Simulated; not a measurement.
Species: the caesium ion Cs3+. Configuration: [Kr] 4d10 5s2 5p4.

Calculated with a radial shooting solver on a logarithmic mesh with Libxc functionals: scalar-relativistic Kohn-Sham, SCAN, spin-polarised, spherical densities, finite nucleus; open shells are filled with parallel spins first (spin-orbit coupling, left out, can overturn this in heavy ions); meta-GGA in the generalised Kohn-Sham scheme; Fermi nuclear charge, rms radius 4.8041 fm.

Energy parts (eV):
total: -211864.74
kinetic: 223223.90
electron-nucleus: -511123.96
Hartree: 81265.75
exchange-correlation: -5230.43

Orbitals (lengths in bohr, moments of r in powers of bohr; <r^-3> diverges for s and p1/2):
[
 {"orbital": "1s up", "occ.": "1", "eigenvalue (eV)": "-35888.64", "<r^2>": "0.0009253", "<r^-3>": "-"},
 {"orbital": "1s down", "occ.": "1", "eigenvalue (eV)": "-35888.52", "<r^2>": "0.0009253", "<r^-3>": "-"},
 {"orbital": "2s up", "occ.": "1", "eigenvalue (eV)": "-5673.656", "<r^2>": "0.01482", "<r^-3>": "-"},
 {"orbital": "2s down", "occ.": "1", "eigenvalue (eV)": "-5673.599", "<r^2>": "0.01482", "<r^-3>": "-"},
 {"orbital": "2p up", "occ.": "3", "eigenvalue (eV)": "-5088.810", "<r^2>": "0.01177", "<r^-3>": "6589"},
 {"orbital": "2p down", "occ.": "3", "eigenvalue (eV)": "-5088.703", "<r^2>": "0.01177", "<r^-3>": "6589"},
 {"orbital": "3s up", "occ.": "1", "eigenvalue (eV)": "-1211.095", "<r^2>": "0.1017", "<r^-3>": "-"},
 {"orbital": "3s down", "occ.": "1", "eigenvalue (eV)": "-1211.014", "<r^2>": "0.1017", "<r^-3>": "-"},
 {"orbital": "3p up", "occ.": "3", "eigenvalue (eV)": "-1021.347", "<r^2>": "0.1020", "<r^-3>": "1288"},
 {"orbital": "3p down", "occ.": "3", "eigenvalue (eV)": "-1021.232", "<r^2>": "0.1020", "<r^-3>": "1288"},
 {"orbital": "3d up", "occ.": "5", "eigenvalue (eV)": "-743.6716", "<r^2>": "0.08841", "<r^-3>": "176.5"},
 {"orbital": "3d down", "occ.": "5", "eigenvalue (eV)": "-743.5369", "<r^2>": "0.08840", "<r^-3>": "176.5"},
 {"orbital": "4s up", "occ.": "1", "eigenvalue (eV)": "-255.3649", "<r^2>": "0.5443", "<r^-3>": "-"},
 {"orbital": "4s down", "occ.": "1", "eigenvalue (eV)": "-255.1216", "<r^2>": "0.5447", "<r^-3>": "-"},
 {"orbital": "4p up", "occ.": "3", "eigenvalue (eV)": "-194.3059", "<r^2>": "0.6213", "<r^-3>": "260.8"},
 {"orbital": "4p down", "occ.": "3", "eigenvalue (eV)": "-194.0781", "<r^2>": "0.6207", "<r^-3>": "260.3"},
 {"orbital": "4d up", "occ.": "5", "eigenvalue (eV)": "-105.2942", "<r^2>": "0.8132", "<r^-3>": "28.48"},
 {"orbital": "4d down", "occ.": "5", "eigenvalue (eV)": "-104.9443", "<r^2>": "0.8068", "<r^-3>": "28.56"},
 {"orbital": "5s up", "occ.": "1", "eigenvalue (eV)": "-55.8575", "<r^2>": "3.161", "<r^-3>": "-"},
 {"orbital": "5s down", "occ.": "1", "eigenvalue (eV)": "-53.4421", "<r^2>": "3.141", "<r^-3>": "-"},
 {"orbital": "5p up", "occ.": "3", "eigenvalue (eV)": "-40.9020", "<r^2>": "4.080", "<r^-3>": "37.64"},
 {"orbital": "5p down", "occ.": "1", "eigenvalue (eV)": "-38.5328", "<r^2>": "4.136", "<r^-3>": "37.57"}
]

The highest occupied level is 5p down at -38.533 eV. Spin moment in Bohr magnetons: 2. The density falls to 0.001 e/bohr^3 at r = 3.59 bohr. The spin density at the nucleus is -0.839 e/bohr^3 (1s -0.358, 2s 0.166, 3s 0.560, 4s 1.774, 5s -2.981). Summed over all electrons, <r^2> = 37.39 bohr^2, which gives a Langevin (diamagnetic) susceptibility term of -29.6 x 10^-6 cm^3/mol. The electron density at the nucleus is 3.064e+05 e/bohr^3 (large components only). For comparison, the ionisation energy in NIST's Atomic Spectra Database is 43 eV (theoretical). In exact Kohn-Sham theory the highest level is minus the ionisation energy, but local and semilocal functionals leave it too shallow, through self-interaction and a potential that decays too fast; potentials with the right tail come closer.

Empty levels of this run are not shown, since the potential may be unsettled where no density lies.

Run time: the calculation behind this took 0.33 s on one thread (processor not recorded).
